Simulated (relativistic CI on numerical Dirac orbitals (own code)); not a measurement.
**Ac³⁺: M4,5 absorption edge**

Computed with this model: Dirac-Coulomb-Breit CI, KLI orbitals optimised for each configuration, model QED, valence Slater integrals scaled by 0.8, multiplet model of core-to-valence dipole absorption; configurations [Xe] 4f14 5d10 6s2 6p6 → [Ar] 3d9 4s2 4p6 4d10 4f14 5s2 5p6 5d10 5f 6s2 6p6; 10 K; Lorentzian 3 eV and Gaussian 0.5 eV FWHM. Energies are those of the free ion, without screening or charge transfer. The branching ratio is the share of the lower-energy edge in the whole absorption, uncertain by about 0.02 where the edges overlap. S is read from ⟨S²⟩ = S(S + 1).

Computed curve for free ion, scaled to 100 at the maximum (points under 2 are left out and the grid is thinned):

Energy (eV), Intensity and a bar:
```
   3215.0        2.0 
   3215.5        2.2 
   3216.5        2.7 
   3217.0        3.0 
   3217.5        3.4 
   3218.0        3.9 #
   3219.0        5.1 #
   3219.5        5.9 #
   3220.0        6.9 #
   3221.0        9.9 ##
   3221.5       12.2 ###
   3222.0       15.3 ####
   3222.5       19.7 #####
   3223.5       35.2 ##########
   3224.0       48.7 ##############
   3224.5       67.3 ####################
   3225.5      100.0 ##############################
   3226.0       93.8 ############################
   3226.5       74.6 ######################
   3227.0       54.7 ################
   3228.0       28.8 ########
   3228.5       21.6 ######
   3229.0       16.7 ####
   3230.0       10.7 ###
   3230.5        8.8 ##
   3231.0        7.3 ##
   3231.5        6.2 #
   3232.5        4.6 #
   3233.0        4.0 #
   3233.5        3.6 
   3234.5        2.8 
   3235.0        2.5 
   3235.5        2.3 
   3367.0        2.2 
   3367.5        2.5 
   3368.0        2.8 
   3368.5        3.2 
   3369.5        4.4 #
   3370.0        5.2 #
   3370.5        6.3 #
   3371.5        9.6 ##
   3372.0       12.3 ###
   3372.5       16.2 ####
   3373.0       21.9 ######
   3374.0       41.9 ############
   3374.5       55.3 ################
   3375.0       64.1 ###################
   3376.0       49.7 ###############
   3376.5       36.6 ###########
   3377.0       26.3 #######
   3377.5       19.2 #####
   3378.5       11.1 ###
   3379.0        8.7 ##
   3379.5        7.0 ##
   3380.5        4.8 #
   3381.0        4.1 #
   3381.5        3.5 
   3382.0        3.0 
   3383.0        2.3 
   3383.5        2.1
```

The ground state has S = 0.00, and the centroid lies at 3284.20 eV.
